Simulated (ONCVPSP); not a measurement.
**Pr: ONCV pseudisation with PBE, fully relativistic reference atom.**

ONCVPSP 4.0.1 was run on this input:

```
# ATOM AND REFERENCE CONFIGURATION
# atsym  z   nc   nv     iexc    psfile
  Pr 59.00    9    5        4      upf
#
#   n    l    f
    1    0    2.00
    2    0    2.00
    2    1    6.00
    3    0    2.00
    3    1    6.00
    3    2   10.00
    4    0    2.00
    4    1    6.00
    4    2   10.00
    4    3    3.00
    5    0    2.00
    5    1    6.00
    6    0    1.00
    6    1    1.00
#
# PSEUDOPOTENTIAL AND OPTIMIZATION
# lmax
    3
#
#   l,   rc,      ep,       ncon, nbas, qcut
    0    2.45    0.00    3    7    3.80
    1    3.15    0.00    4    9    3.90
    2    2.40    0.13    5    9    4.40
    3    0.95    0.00    4    9   21.50
#
# LOCAL POTENTIAL
# lloc, lpopt,  rc(5),   dvloc0
    4    3    0.90    0.00
#
# VANDERBILT-KLEINMAN-BYLANDER PROJECTORs
# l, nproj, debl
    0    3    1.60
    1    2    1.40
    2    1    2.90
    3    2    2.50
#
# MODEL CORE CHARGE
# icmod, fcfact, rcfact
    2    0.65    0.95
#
# LOG DERIVATIVE ANALYSIS
# epsh1, epsh2, depsh
   -3.00    5.00    0.02
#
# OUTPUT GRID
# rlmax, drl
    6.00    0.01
#
# TEST CONFIGURATIONS
# ncnf
    4
# nvcnf
#   n    l    f
    5
    4    3    3.00
    5    0    2.00
    5    1    6.00
    6    0    2.00
    6    1    0.00
#
    5
    4    3    3.00
    5    0    2.00
    5    1    6.00
    6    0    1.00
    6    1    0.00
#
    5
    4    3    3.00
    5    0    2.00
    5    1    6.00
    6    0    0.00
    6    1    0.00
#
    5
    4    3    3.00
    5    0    1.00
    5    1    6.00
    6    0    2.00
    6    1    0.00
#
```

Command:

```bash
oncvpspr.x < Pr.dat > Pr.out
```

Output (shortened: citation, most of the input echo, consistency checks and plot data are left out):

```
ONCVPSP  (Optimized Norm-Conservinng Vanderbilt PSeudopotential)
relativistic version 4.0.1

#   n    l    f        energy (Ha)
    1    0    2.00    -1.5354218D+03
    2    0    2.00    -2.4693678D+02
    2    1    6.00    -2.1564681D+02    -2.3336921D+02
    3    0    2.00    -5.3306386D+01
    3    1    6.00    -4.4028211D+01    -4.7539521D+01
    3    2   10.00    -3.3215973D+01    -3.3972713D+01
    4    0    2.00    -1.0628700D+01
    4    1    6.00    -7.7156606D+00    -8.4711609D+00
    4    2   10.00    -4.0428107D+00    -4.1753379D+00
    4    3    3.00    -8.1749624D-02    -9.4303660D-02
    5    0    2.00    -1.4754771D+00
    5    1    6.00    -8.0064002D-01    -9.0310915D-01
    6    0    1.00    -1.5051988D-01
    6    1    1.00    -6.3311604D-02    -6.9815538D-02

Reference configufation results
  iterations    30
  all-electron total energy (Ha)   -9.24252840D+03

Begin loop to  construct optimized pseudo wave functions
and semi-local pseudopoentials for all angular momenta

   Wellstate for l =  0  n =  7 kap= -1
     eigenvalue =   1.4495
     asymptotic potential =   1.9495
     half-point radius =  3.8527

Calculating optimized projector #   1

 for l=   0

    Fraction of norm inside rc  0.955316
    Optimizing pswf for qcut=   3.81 a_B^-1,  ecut=   7.25 Ha
    Residual kinetic energy error=  5.56D-05 Ha

    Energy error per electron        Cutoff
         Ha          eV             Ha
         0.01000     0.27211        2.14
         0.00100     0.02721        4.67
         0.00010     0.00272        6.97
         0.00001     0.00027       24.26

Calculating optimized projector #   2

 for l=   0

    Fraction of norm inside rc  0.067218
    Optimizing pswf for qcut=   3.81 a_B^-1,  ecut=   7.25 Ha
    Residual kinetic energy error=  7.61D-05 Ha

    Energy error per electron        Cutoff
         Ha          eV             Ha
         0.01000     0.27211        1.80
         0.00100     0.02721        4.71
         0.00010     0.00272        7.13
         0.00001     0.00027       20.93

Calculating optimized projector #   3

 for l=   0

    Fraction of norm inside rc  0.234989
    Optimizing pswf for qcut=   3.81 a_B^-1,  ecut=   7.25 Ha
    Residual kinetic energy error=  1.70D-03 Ha

    Energy error per electron        Cutoff
         Ha          eV             Ha
         0.01000     0.27211        5.92
         0.00100     0.02721        7.58
         0.00010     0.00272       14.88
         0.00001     0.00027       32.64

Calculating optimized projector #   1

 for l=   1

    Fraction of norm inside rc  0.968108
    Optimizing pswf for qcut=   3.90 a_B^-1,  ecut=   7.61 Ha
    Residual kinetic energy error=  2.28D-06 Ha

    Energy error per electron        Cutoff
         Ha          eV             Ha
         0.01000     0.27211        3.91
         0.00100     0.02721        5.14
         0.00010     0.00272        6.26
         0.00001     0.00027        7.21

Calculating optimized projector #   2

 for l=   1

    Fraction of norm inside rc  0.054954
    Optimizing pswf for qcut=   3.90 a_B^-1,  ecut=   7.61 Ha
    Residual kinetic energy error=  1.21D-07 Ha

    Energy error per electron        Cutoff
         Ha          eV             Ha
         0.01000     0.27211        2.54
         0.00100     0.02721        4.01
         0.00010     0.00272        5.15
         0.00001     0.00027        6.19

Calculating optimized projector #   1

 for l=   1

    Fraction of norm inside rc  0.978303
    Optimizing pswf for qcut=   3.90 a_B^-1,  ecut=   7.61 Ha
    Residual kinetic energy error=  5.29D-06 Ha

    Energy error per electron        Cutoff
         Ha          eV             Ha
         0.01000     0.27211        4.22
         0.00100     0.02721        5.42
         0.00010     0.00272        6.54
         0.00001     0.00027        7.56

Calculating optimized projector #   2

 for l=   1

    Fraction of norm inside rc  0.068360
    Optimizing pswf for qcut=   3.90 a_B^-1,  ecut=   7.61 Ha
    Residual kinetic energy error=  4.56D-07 Ha

    Energy error per electron        Cutoff
         Ha          eV             Ha
         0.01000     0.27211        2.87
         0.00100     0.02721        4.45
         0.00010     0.00272        5.59
         0.00001     0.00027        6.58

WARNING wellstate: moderately localized bound state found for n= 5 l=  2
WARNING scattering state with energy  0.05000000
WARNING will be used for the first projector

   Wellstate for l =  2  n =  6 kap= -3
     eigenvalue =   0.0500
     asymptotic potential =   0.5500
     half-point radius = 19.0864

Calculating optimized projector #   1

 for l=   2

    Fraction of norm inside rc  0.076782
    Optimizing pswf for qcut=   4.40 a_B^-1,  ecut=   9.70 Ha
    Residual kinetic energy error=  2.78D-06 Ha

    Energy error per electron        Cutoff
         Ha          eV             Ha
         0.01000     0.27211        3.18
         0.00100     0.02721        5.08
         0.00010     0.00272        6.69
         0.00001     0.00027        8.22

   Wellstate for l =  2  n =  5 kap=  2
     eigenvalue =   0.1300

Calculating optimized projector #   1

 for l=   2

    Fraction of norm inside rc  0.373861
    Optimizing pswf for qcut=   4.40 a_B^-1,  ecut=   9.70 Ha
    Residual kinetic energy error=  9.13D-06 Ha

    Energy error per electron        Cutoff
         Ha          eV             Ha
         0.01000     0.27211        4.45
         0.00100     0.02721        6.27
         0.00010     0.00272        7.74
         0.00001     0.00027        9.95

   Wellstate for l =  3  n =  5 kap= -4
     eigenvalue =   2.4183
     asymptotic potential =   2.9183
     half-point radius =  2.0238

Calculating optimized projector #   1

 for l=   3

    Fraction of norm inside rc  0.472512
    Optimizing pswf for qcut=  21.52 a_B^-1,  ecut= 231.52 Ha
    Residual kinetic energy error=  1.02D-04 Ha

    Energy error per electron        Cutoff
         Ha          eV             Ha
         0.01000     0.27211      132.33
         0.00100     0.02721      160.24
         0.00010     0.00272      245.48

Calculating optimized projector #   2

 for l=   3

    Fraction of norm inside rc  0.152208
    Optimizing pswf for qcut=  21.52 a_B^-1,  ecut= 231.52 Ha
    Residual kinetic energy error=  2.45D-08 Ha

    Energy error per electron        Cutoff
         Ha          eV             Ha
         0.01000     0.27211      130.73
         0.00100     0.02721      158.38
         0.00010     0.00272      180.72
         0.00001     0.00027      199.06

   Wellstate for l =  3  n =  5 kap=  3
     eigenvalue =   2.4057

Calculating optimized projector #   1

 for l=   3

    Fraction of norm inside rc  0.482311
    Optimizing pswf for qcut=  21.52 a_B^-1,  ecut= 231.52 Ha
    Residual kinetic energy error=  6.56D-05 Ha

    Energy error per electron        Cutoff
         Ha          eV             Ha
         0.01000     0.27211      122.54
         0.00100     0.02721      145.61
         0.00010     0.00272      169.56

Calculating optimized projector #   2

 for l=   3

    Fraction of norm inside rc  0.151627
    Optimizing pswf for qcut=  21.52 a_B^-1,  ecut= 231.52 Ha
    Residual kinetic energy error=  8.08D-09 Ha

    Energy error per electron        Cutoff
         Ha          eV             Ha
         0.01000     0.27211      124.24
         0.00100     0.02721      150.07
         0.00010     0.00272      171.75
         0.00001     0.00027      188.64

Construct Vanderbilt / Kleinmman-Bylander projectors

B matrix Hermiticity error, ll=  0  kap= -1
   1   2    8.7762D-05
   1   3   -3.1893D-04
   2   3    6.6939D-05

  Orthonormal projector coefficients  1.6901E+01  2.8665E+00  5.4639E-01

B matrix Hermiticity error, ll=  1  kap= -2
   1   2    2.7995D-05

  Orthonormal projector coefficients  9.0065E+00  4.3892E-01

B matrix Hermiticity error, ll=  1  kap=  1
   1   2    3.4520D-05

  Orthonormal projector coefficients  9.8767E+00  6.8690E-01

B matrix Hermiticity error, ll=  3  kap= -4
   1   2    6.3243D-04

  Orthonormal projector coefficients -3.1696E+01 -6.4536E+00

B matrix Hermiticity error, ll=  3  kap=  3
   1   2    6.4205D-04

  Orthonormal projector coefficients -3.2218E+01 -8.4173E+00

 Orthonormal scalar projector coefficients, l =  1
  9.2819E+00  5.2569E-01  1.0474E-02  8.1669E-05

 Orthonormal spin-orbit projector coefficients, l =  1
 -9.3541E-01  1.5260E-01  4.0282E-02 -2.9036E-03

 Orthonormal scalar projector coefficients, l =  2
  4.0104E+00  1.2465E-04

 Orthonormal spin-orbit projector coefficients, l =  2
  3.3136E-02 -1.0058E-02

 Orthonormal scalar projector coefficients, l =  3
 -3.1900E+01 -7.2893E+00 -2.4677E-02 -8.3199E-04

 Orthonormal spin-orbit projector coefficients, l =  3
  8.6448E-01 -1.7020E-01  6.8549E-02 -5.2594E-02

Model core correction analysis
  based on d2Exc/dn_idn_j

d2excae - all-electron derivatives

   -1.509984D-02   -1.123503D-02   -8.827629D-03   -1.898584D-03
   -8.407403D-04
   -1.123489D-02   -2.021604D-02   -1.729711D-02   -1.451749D-03
   -7.294010D-04
   -8.827523D-03   -1.729714D-02   -1.715662D-02   -2.469478D-03
   -8.628485D-04
   -1.898393D-03   -1.451479D-03   -2.468940D-03   -2.129341D-02
   -1.598930D-02
   -8.406138D-04   -7.293735D-04   -8.627603D-04   -1.598516D-02
   -1.882496D-02

d2excps - pseudofunction derivatives with no core correction

   -5.131652D-02   -3.018505D-02   -1.742988D-02   -3.723528D-03
   -1.430570D-03
   -3.018747D-02   -2.820368D-02   -2.281771D-02   -2.194821D-03
   -9.989035D-04
   -1.743074D-02   -2.281763D-02   -2.360495D-02   -3.176662D-03
   -1.103499D-03
   -3.723443D-03   -2.193906D-03   -3.175294D-03   -2.609524D-02
   -1.993331D-02
   -1.430232D-03   -9.988110D-04   -1.103156D-03   -1.991850D-02
   -2.422244D-02

rms 2nd derivative error    9.873679E-03

amplitude prefactor, scale prefactor
   18.7464    1.0869

d2excps - pseudofunction derivatives with core correction

   -2.136326D-02   -1.676462D-02   -1.276264D-02   -2.460354D-03
   -1.091377D-03
   -1.676446D-02   -2.063694D-02   -1.972842D-02   -1.499998D-03
   -7.674823D-04
   -1.276233D-02   -1.972819D-02   -2.219517D-02   -2.889142D-03
   -9.867679D-04
   -2.459966D-03   -1.499225D-03   -2.887766D-03   -2.603179D-02
   -1.991306D-02
   -1.090954D-03   -7.673640D-04   -9.864141D-04   -1.989825D-02
   -2.421381D-02

rms 2nd derivative error    3.175416E-03

Pseudoatom total energy  -48.375923

Diagnostic tests using Vanderbilt-Kleinman-Bylander pseudopotentials
  relativistic with J = L +/- 1/2 projectors

   l  kap   rcore       rmatch      e in        delta e    norm test   slope test

   0  -1   2.4641744   2.5389921  -1.4754771   0.0000195   1.0001575   1.0001616
   0  -1   2.4641744   2.5389921  -0.1505199   0.0000038   1.0000494   1.0000031
   0  -1   2.4641744   2.5389921   1.4494801   0.0000627   1.0001823   1.0001823

   1  -2   3.1680107   3.2641983  -0.8006400  -0.0000028   0.9999469   0.9999424
   1   1   3.1680107   3.2641983  -0.9031092  -0.0000001   1.0000734   1.0000682
   1  -2   3.1680107   3.2641983  -0.0633116   0.0000002   1.0000091   1.0000063
   1   1   3.1680107   3.2641983  -0.0698155   0.0000007   1.0000136   1.0000133

   2  -3   2.4059108   2.4789595   0.0500000   0.0000007   1.0000005   1.0000005
   2   2   2.4059108   2.4789595  -0.1096933   0.0000016   1.0000014   1.0000014

   3  -4   0.9519026   0.9808044  -0.0817496   0.0000237   1.0001930   1.0002140
   3   3   0.9519026   0.9808044  -0.0943037   0.0002529   1.0002851   0.9998669
   3  -4   0.9519026   0.9808044   2.4182504  -0.0000381   1.0006094   1.0006094
   3   3   0.9519026   0.9808044   2.4114711  -0.0000318   1.0006153   1.0006153

Diagnostic tests using Vanderbilt-Kleinman-Bylander pseudopotentials
  relativistic with scalar and spin-orbit non-local projectors

   l  kap   rcore       rmatch      e in        delta e    norm test   slope test

   0  -1   2.4641744   2.5389921  -1.4754771   0.0000195   1.0001575   1.0001616
   0  -1   2.4641744   2.5389921  -0.1505199   0.0000038   1.0000494   1.0000031
   0  -1   2.4641744   2.5389921   1.4494801   0.0000627   1.0001823   1.0001823

   1  -2   3.1680107   3.2641983  -0.8006400  -0.0000030   0.9999448   0.9999400
   1   1   3.1680107   3.2641983  -0.9031092  -0.0000003   1.0000715   1.0000662
   1  -2   3.1680107   3.2641983  -0.0633116  -0.0000001   1.0000022   1.0000096
   1   1   3.1680107   3.2641983  -0.0698155   0.0000002   1.0000054   1.0000194

   2  -3   2.4059108   2.4789595   0.0500000  -0.0000179   1.0000078   1.0000078
   2   2   2.4059108   2.4789595  -0.1096933  -0.0000148   1.0000084   1.0000084

   3  -4   0.9519026   0.9808044  -0.0817496   0.0011425   1.0006643   1.0035981
   3   3   0.9519026   0.9808044  -0.0943037   0.0013994   1.0007068   1.0031031
   3  -4   0.9519026   0.9808044   2.4182504   0.0022025   1.0006915   1.0006915
   3   3   0.9519026   0.9808044   2.4114711   0.0022196   1.0006986   1.0006986

Ghost test for J = L + 1/2

 Testing for bound ghosts
   n   l    E NL Schr. Eq   E Basis Diag.   E Cutoff

       0                       -3.008707     43.59  WARNING - GHOST(-)
   1   0       -1.475458       -1.475446     43.59
   2   0       -0.150516       -0.129944     43.59

   2   1       -0.800643       -0.800636     39.66
       1                       -0.705617     39.66  WARNING - GHOST(-)
   3   1       -0.063311       -0.047744     39.66

   3   2       -0.104394       -0.096872     59.34

   4   3       -0.081726       -0.038153    543.83

 Testing for highly-localized positive-energy ghosts
       l    <radius>/rc     E Basis Diag.   E Cutoff

       2        0.739608        1.225755     59.34  WARNING - GHOST(+)

Ghost test for J = L - 1/2

 Testing for bound ghosts
   n   l    E NL Schr. Eq   E Basis Diag.   E Cutoff

       0                       -3.008707     43.59  WARNING - GHOST(-)
   1   0       -1.475458       -1.475446     43.59
   2   0       -0.150516       -0.129944     43.59

   2   1       -0.903109       -0.903101     39.66
   3   1       -0.069815       -0.056891     39.66

   3   2       -0.110574       -0.103904     59.34

   4   3       -0.094051       -0.052599    543.83

 Testing for highly-localized positive-energy ghosts
       l    <radius>/rc     E Basis Diag.   E Cutoff

       1        0.283510        0.555948     39.66  WARNING - GHOST(+)

       2        0.813406        1.203732     59.34  WARNING - GHOST(+)

Test configuration 0

   n   l kap    f        eae           eps        diff
   1   0  -1  2.0000-1535.42177211
   2   0  -1  2.0000 -246.93678151
   2   1  -2  4.0000 -215.64680772
   2   1   1  2.0000 -233.36920586
   3   0  -1  2.0000  -53.30638595
   3   1  -2  4.0000  -44.02821078
   3   1   1  2.0000  -47.53952108
   3   2  -3  6.0000  -33.21597279
   3   2   2  4.0000  -33.97271318
   4   0  -1  2.0000  -10.62869998
   4   1  -2  4.0000   -7.71566055
   4   1   1  2.0000   -8.47116090
   4   2  -3  6.0000   -4.04281067
   4   2   2  4.0000   -4.17533795
   4   3  -4  1.7143   -0.08174962   -0.08172588    2.37E-05
   4   3   3  1.2857   -0.09430366   -0.09405076    2.53E-04
   5   0  -1  2.0000   -1.47547710   -1.47545758    1.95E-05
   5   1  -2  4.0000   -0.80064002   -0.80064280   -2.78E-06
   5   1   1  2.0000   -0.90310915   -0.90310928   -1.31E-07
   6   0  -1  1.0000   -0.15051988   -0.15051609    3.79E-06
   6   1  -2  0.6667   -0.06331160   -0.06331136    2.45E-07
   6   1   1  0.3333   -0.06981554   -0.06981486    6.78E-07

    Total energies and differences
      AE_ref= -9.24252840E+03  AE_tst= -9.24252840E+03  dif=  0.00E+00
      PS_ref= -4.83759231E+01  PS_tst= -4.83759231E+01  dif=  1.67E-12
      PSP excitation error= -1.67E-12

Test configuration 1

   n   l kap    f        eae           eps        diff
   1   0  -1  2.0000-1535.38020239
   2   0  -1  2.0000 -246.89571997
   2   1  -2  4.0000 -215.60570462
   2   1   1  2.0000 -233.32806888
   3   0  -1  2.0000  -53.26604067
   3   1  -2  4.0000  -43.98785975
   3   1   1  2.0000  -47.49914301
   3   2  -3  6.0000  -33.17554196
   3   2   2  4.0000  -33.93227101
   4   0  -1  2.0000  -10.58797188
   4   1  -2  4.0000   -7.67478824
   4   1   1  2.0000   -8.43037281
   4   2  -3  6.0000   -4.00174384
   4   2   2  4.0000   -4.13430106
   4   3  -4  1.7143   -0.04057029   -0.03992600    6.44E-04
   4   3   3  1.2857   -0.05305402   -0.05216353    8.90E-04
   5   0  -1  2.0000   -1.43226151   -1.43255306   -2.92E-04
   5   1  -2  4.0000   -0.75797757   -0.75830753   -3.30E-04
   5   1   1  2.0000   -0.86019592   -0.86047178   -2.76E-04
   6   0  -1  2.0000   -0.12722324   -0.12725153   -2.83E-05
   6   1  -2  0.0000   -0.04400663   -0.04400663    0.00E+00
   6   1   1  0.0000   -0.04996403   -0.04996403    0.00E+00

    Total energies and differences
      AE_ref= -9.24252840E+03  AE_tst= -9.24261205E+03  dif= -8.36E-02
      PS_ref= -4.83759231E+01  PS_tst= -4.84591004E+01  dif= -8.32E-02
      PSP excitation error= -4.69E-04

Test configuration 2

   n   l kap    f        eae           eps        diff
   1   0  -1  2.0000-1535.59375598
   2   0  -1  2.0000 -247.10813277
   2   1  -2  4.0000 -215.81825145
   2   1   1  2.0000 -233.54070062
   3   0  -1  2.0000  -53.47693700
   3   1  -2  4.0000  -44.19877189
   3   1   1  2.0000  -47.71011218
   3   2  -3  6.0000  -33.38660093
   3   2   2  4.0000  -34.14335393
   4   0  -1  2.0000  -10.79936575
   4   1  -2  4.0000   -7.88644076
   4   1   1  2.0000   -8.64187869
   4   2  -3  6.0000   -4.21373539
   4   2   2  4.0000   -4.34624196
   4   3  -4  1.7143   -0.25270211   -0.25280287   -1.01E-04
   4   3   3  1.2857   -0.26530984   -0.26518624    1.24E-04
   5   0  -1  2.0000   -1.64736335   -1.64730370    5.97E-05
   5   1  -2  4.0000   -0.97257068   -0.97262840   -5.77E-05
   5   1   1  2.0000   -1.07505238   -1.07511674   -6.44E-05
   6   0  -1  1.0000   -0.29689265   -0.29687256    2.01E-05
   6   1  -2  0.0000   -0.18802636   -0.18802636    0.00E+00
   6   1   1  0.0000   -0.19806008   -0.19806008    0.00E+00

    Total energies and differences
      AE_ref= -9.24252840E+03  AE_tst= -9.24240103E+03  dif=  1.27E-01
      PS_ref= -4.83759231E+01  PS_tst= -4.82487828E+01  dif=  1.27E-01
      PSP excitation error=  2.32E-04

Test configuration 3

   n   l kap    f        eae           eps        diff
   1   0  -1  2.0000-1535.84754288
   2   0  -1  2.0000 -247.36016321
   2   1  -2  4.0000 -216.07043164
   2   1   1  2.0000 -233.79299439
   3   0  -1  2.0000  -53.72702508
   3   1  -2  4.0000  -44.44887396
   3   1   1  2.0000  -47.96029160
   3   2  -3  6.0000  -33.63688994
   3   2   2  4.0000  -34.39367401
   4   0  -1  2.0000  -11.04983014
   4   1  -2  4.0000   -8.13716207
   4   1   1  2.0000   -8.89245313
   4   2  -3  6.0000   -4.46476595
   4   2   2  4.0000   -4.59722466
   4   3  -4  1.7143   -0.50270548   -0.50408179   -1.38E-03
   4   3   3  1.2857   -0.51546685   -0.51664538   -1.18E-03
   5   0  -1  2.0000   -1.90017497   -1.89999545    1.80E-04
   5   1  -2  4.0000   -1.22283904   -1.22262695    2.12E-04
   5   1   1  2.0000   -1.32626133   -1.32611734    1.44E-04
   6   0  -1  0.0000   -0.48444769   -0.48444769    0.00E+00
   6   1  -2  0.0000   -0.34525158   -0.34525158    0.00E+00
   6   1   1  0.0000   -0.36062816   -0.36062816    0.00E+00

    Total energies and differences
      AE_ref= -9.24252840E+03  AE_tst= -9.24201057E+03  dif=  5.18E-01
      PS_ref= -4.83759231E+01  PS_tst= -4.78583881E+01  dif=  5.18E-01
      PSP excitation error=  3.01E-04

Test configuration 4

psatom_r: WARNING lschvkbb convergence error n,l,kap,iter=   4   3  -4

.
ea(ii),et,emin,emax -4.040341E-01 -3.636306E-01 -3.636306E-01 -3.636306E-01

psatom_r: WARNING lschvkbb convergence error n,l,kap,iter=   2   1  -2

.
ea(ii),et,emin,emax -1.080669E+00 -1.078279E+00 -1.078279E+00 -1.078279E+00

psatom_r: WARNING lschvkbb convergence error n,l,kap,iter=   4   3  -4

/
ea(ii),et,emin,emax -4.040341E-01 -3.636306E-01 -3.636306E-01 -3.636306E-01

psatom_r: WARNING lschvkbb convergence error n,l,kap,iter=   1   0  -1

/
ea(ii),et,emin,emax -1.749426E+00 -1.879868E+00 -1.879868E+00 -1.879868E+00

psatom_r: WARNING lschvkbb convergence error n,l,kap,iter=   2   1  -2

/
ea(ii),et,emin,emax -1.080669E+00 -1.188736E+00 -1.188736E+00 -1.188736E+00

psatom_r: WARNING lschvkbb convergence error n,l,kap,iter=   2   0  -1

/
ea(ii),et,emin,emax -3.169377E-01 -3.486315E-01 -3.486315E-01 -3.486315E-01

psatom_r: WARNING lschvkbb convergence error n,l,kap,iter=   3   1  -2

/
ea(ii),et,emin,emax -1.964198E-01 -2.160618E-01 -2.160618E-01 -2.160618E-01
run_config_r: WARNING for fully non-local PS atom,
 WARNING no output for configuration 5
```

Note: ghosts flagged at negative energy: s at -81.9 eV, p3/2 at -19.2 eV; GHOST(+) flagged for p1/2 at 15.1 eV, d3/2 at 32.8 eV, d5/2 at 33.4 eV. A true bound ghost makes a file unfit for plane-wave use.

The run took about 13 s on one core of a shared server CPU.
